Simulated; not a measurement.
C₂H₉GaSi (`[SiH3]C[CH2][GaH2]`) at its PBE0-D4/def2-TZVP geometry, where that method's forces vanish. The species carries charge 0 and has multiplicity 1.

| atom | x (Å) | y (Å) | z (Å) |
| --- | --- | --- | --- |
| Si1 | -1.061 | 0.219 | -1.152 |
| C2 | -0.489 | -1.104 | 0.033 |
| C3 | 0.945 | -0.723 | 0.431 |
| Ga4 | 0.943 | 1.186 | 1.021 |
| H5 | -0.625 | 1.518 | -0.493 |
| H6 | -0.338 | 0.170 | -2.449 |
| H7 | -2.523 | 0.326 | -1.396 |
| H8 | -1.150 | -1.079 | 0.907 |
| H9 | -0.570 | -2.108 | -0.396 |
| H10 | 1.316 | -1.366 | 1.236 |
| H11 | 1.628 | -0.850 | -0.413 |
| H12 | -0.055 | 1.567 | 2.181 |
| H13 | 1.977 | 2.244 | 0.491 |

For each bond, give half the difference of the two atoms' forces along it (eV/Å; positive pushes the atoms apart) under PBE-D4, r2SCAN-D4, B3LYP-D4, ωB97M-V in def2-TZVPP. (Estimate.)

Computed: 
```json
{"bond": "Si1–C2", "length (Å)": "1.866", "PBE-D4": "0.03", "r2SCAN-D4": "0.01", "B3LYP-D4": "0.14", "ωB97M-V": "0.05"}
{"bond": "Si1–H5", "length (Å)": "1.520", "PBE-D4": "0.09", "r2SCAN-D4": "-0.01", "B3LYP-D4": "-0.08", "ωB97M-V": "-0.10"}
{"bond": "Si1–H6", "length (Å)": "1.486", "PBE-D4": "0.07", "r2SCAN-D4": "-0.02", "B3LYP-D4": "-0.09", "ωB97M-V": "-0.11"}
{"bond": "Si1–H7", "length (Å)": "1.486", "PBE-D4": "0.05", "r2SCAN-D4": "-0.03", "B3LYP-D4": "-0.13", "ωB97M-V": "-0.13"}
{"bond": "C2–C3", "length (Å)": "1.536", "PBE-D4": "0.00", "r2SCAN-D4": "0.16", "B3LYP-D4": "0.20", "ωB97M-V": "0.24"}
{"bond": "C2–H8", "length (Å)": "1.096", "PBE-D4": "0.10", "r2SCAN-D4": "-0.03", "B3LYP-D4": "-0.09", "ωB97M-V": "-0.08"}
{"bond": "C2–H9", "length (Å)": "1.095", "PBE-D4": "0.11", "r2SCAN-D4": "-0.02", "B3LYP-D4": "-0.09", "ωB97M-V": "-0.10"}
{"bond": "C3–Ga4", "length (Å)": "1.998", "PBE-D4": "0.05", "r2SCAN-D4": "0.02", "B3LYP-D4": "0.18", "ωB97M-V": "0.02"}
{"bond": "C3–H10", "length (Å)": "1.095", "PBE-D4": "0.11", "r2SCAN-D4": "-0.03", "B3LYP-D4": "-0.13", "ωB97M-V": "-0.09"}
{"bond": "C3–H11", "length (Å)": "1.094", "PBE-D4": "0.10", "r2SCAN-D4": "-0.03", "B3LYP-D4": "-0.10", "ωB97M-V": "-0.08"}
{"bond": "Ga4–H12", "length (Å)": "1.577", "PBE-D4": "0.03", "r2SCAN-D4": "-0.08", "B3LYP-D4": "-0.06", "ωB97M-V": "-0.09"}
{"bond": "Ga4–H13", "length (Å)": "1.572", "PBE-D4": "0.00", "r2SCAN-D4": "-0.08", "B3LYP-D4": "-0.08", "ωB97M-V": "-0.10"}
```

B3LYP here is the variant with VWN-RPA as its local correlation; programs differ in this.

Wall-clock times of runs on this molecule (13 atoms): PBE-D4/def2-TZVPP single point, 3.7 s; PBE0-D4/def2-TZVPP single point, 4.8 s; B3LYP-D4/def2-TZVPP single point, 8 s; B97M-V/def2-TZVPP single point, 14 s; PBE0-D4/def2-TZVP relaxation, 65 s; PBE0-D4/def2-TZVP vibrational analysis, 3.8 min. They ran on 4 threads of Arm Neoverse V1. The hosts were shared with other jobs. The program was a development build.
